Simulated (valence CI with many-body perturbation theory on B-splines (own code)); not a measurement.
# Level structure of Rn⁸¹⁺

Computed by valence CI with perturbative core correlation (CI+MBPT): three valence electrons over a frozen Dirac-Fock core [He], a basis of 11 s, 11 p, 10 d, 8 f, 5 g, 2 h functions for each j, with the one-electron correlation potential Σ1, the two-electron term Σ2, the three-electron term Σ3, Breit, model QED; selected CI, second order for the rest, scaled by the run's own slope (own B-spline code, finite nucleus).

The last digits are not significant, and no measured levels were compared; by estimate large intervals hold to a few tenths of a per cent, small ones and those within an open d or f shell to about a per cent.

Levels 181 to 210 of 210, with energies above the lowest level, (2s^2 2p1/2) J=1/2. "Leading %" is the weight of the configuration and term that name the level; weights of strongly mixed levels are sums over their largest components and can fall short. In the jj column 3d3/2^4 stands for four electrons in 3d with j = 3/2. Lifetimes count E1, E2, E3, M1 and M2 decay at the calculated energies, and are blank where another channel may lead or the interval is too uncertain; long ones can be off by a factor of two.

| No. | Configuration | Term | J | E (eV) | Leading % | Lifetime | g | Leading jj |
| --- | --- | --- | --- | --- | --- | --- | --- | --- |
| 181 | 2s2p5p | ⁴P | 3/2 | 23273 | 29 | 5.02 fs | 1.343 | 2s 2p1/2 5p3/2 (100 %) |
| 182 | 2s2p5d | ⁴F° | 3/2 | 23285 | 53 | 2.05 fs | 0.733 | 2s 2p1/2 5d3/2 (100 %) |
| 183 | 2s2p5p | ²D | 5/2 | 23311 | 42 | 10.0 fs | 1.305 | 2s 2p1/2 5p3/2 (100 %) |
| 184 | 2s2p5p | ²P | 1/2 | 23312 | 45 | 2.64 fs | 1.359 | 2s 2p1/2 5p3/2 (100 %) |
| 185 | 2s2p5p | ²D | 3/2 | 23312 | 37 | 3.59 fs | 1.294 | 2s 2p1/2 5p3/2 (100 %) |
| 186 | 2s2p5d | ⁴F° | 5/2 | 23322 | 40 | 3.36 fs | 0.990 | 2s 2p1/2 5d3/2 (99 %) |
| 187 | 2s2p5d | ²D° | 3/2 | 23325 | 27 | 1.32 fs | 0.987 | 2s 2p1/2 5d3/2 (100 %) |
| 188 | 2s2p5d | ⁴D° | 1/2 | 23325 | 52 | 1.01 fs | 0.470 | 2s 2p1/2 5d3/2 (100 %) |
| 189 | 2s2p5d | ²F° | 5/2 | 23335 | 27 | 1.49 fs | 1.213 | 2s 2p1/2 5d5/2 (99 %) |
| 190 | 2s2p5f | ⁴G | 5/2 | 23340 | 44 | 2.86 fs | 0.846 | 2s 2p1/2 5f5/2 (100 %) |
| 191 | 2s2p5f | ⁴F | 7/2 | 23363 | 26 | 2.96 fs | 1.140 | 2s 2p1/2 5f7/2 (100 %) |
| 192 | 2s2p5g | ⁴H° | 7/2 | 23364 | 41 | 5.02 fs | 0.881 | 2s 2p1/2 5g7/2 (100 %) |
| 193 | 2s2p5d | ²F° | 7/2 | 23372 | 42 | 1.49 fs | 1.216 | 2s 2p1/2 5d5/2 (100 %) |
| 194 | 2s2p5d | ²F° | 5/2 | 23374 | 34 | 1.48 fs | 1.177 | 2s 2p1/2 5d5/2 (100 %) |
| 195 | 2s2p5d | ²P° | 3/2 | 23374 | 39 | 1.48 fs | 1.152 | 2s 2p1/2 5d5/2 (100 %) |
| 196 | 2s2p5g | ⁴F° | 9/2 | 23377 | 26 | 5.12 fs | 1.104 | 2s 2p1/2 5g9/2 (100 %) |
| 197 | 2s2p5f | ²G | 7/2 | 23378 | 41 | 2.89 fs | 0.972 | 2s 2p1/2 5f5/2 (100 %) |
| 198 | 2s2p5f | ⁴G | 5/2 | 23379 | 31 | 2.84 fs | 0.903 | 2s 2p1/2 5f5/2 (100 %) |
| 199 | 2s2p5f | ⁴F | 3/2 | 23379 | 46 | 2.80 fs | 0.680 | 2s 2p1/2 5f5/2 (100 %) |
| 200 | 2s2p5f | ²G | 9/2 | 23401 | 43 | 2.96 fs | 1.166 | 2s 2p1/2 5f7/2 (100 %) |
| 201 | 2s2p5f | ⁴D | 7/2 | 23402 | 31 | 2.96 fs | 1.139 | 2s 2p1/2 5f7/2 (100 %) |
| 202 | 2s2p5f | ²D | 5/2 | 23402 | 41 | 2.96 fs | 1.095 | 2s 2p1/2 5f7/2 (100 %) |
| 203 | 2s2p5g | ²H° | 9/2 | 23402 | 42 | 5.03 fs | 0.968 | 2s 2p1/2 5g7/2 (100 %) |
| 204 | 2s2p5g | ⁴H° | 7/2 | 23402 | 33 | 5.01 fs | 0.906 | 2s 2p1/2 5g7/2 (100 %) |
| 205 | 2s2p5g | ⁴G° | 5/2 | 23402 | 43 | 5.00 fs | 0.769 | 2s 2p1/2 5g7/2 (100 %) |
| 206 | 2s2p5g | ²H° | 11/2 | 23416 | 43 | 5.13 fs | 1.135 | 2s 2p1/2 5g9/2 (100 %) |
| 207 | 2s2p5g | ⁴F° | 9/2 | 23416 | 33 | 5.11 fs | 1.111 | 2s 2p1/2 5g9/2 (100 %) |
| 208 | 2s2p5g | ²F° | 7/2 | 23416 | 41 | 5.10 fs | 1.067 | 2s 2p1/2 5g9/2 (100 %) |
| 209 | 2p²5s | ⁴P | 1/2 | 23473 | 44 | 4.39 fs | 1.991 | 2p1/2^2 5s (98 %) |
| 210 | 2p²5p | ²P° | 1/2 | 23491 | 47 | 2.34 fs | 0.655 | 2p1/2^2 5p1/2 (98 %) |

The run behind this took 95 s (wall time) on one thread of Arm Neoverse V1. The host was shared with other jobs.
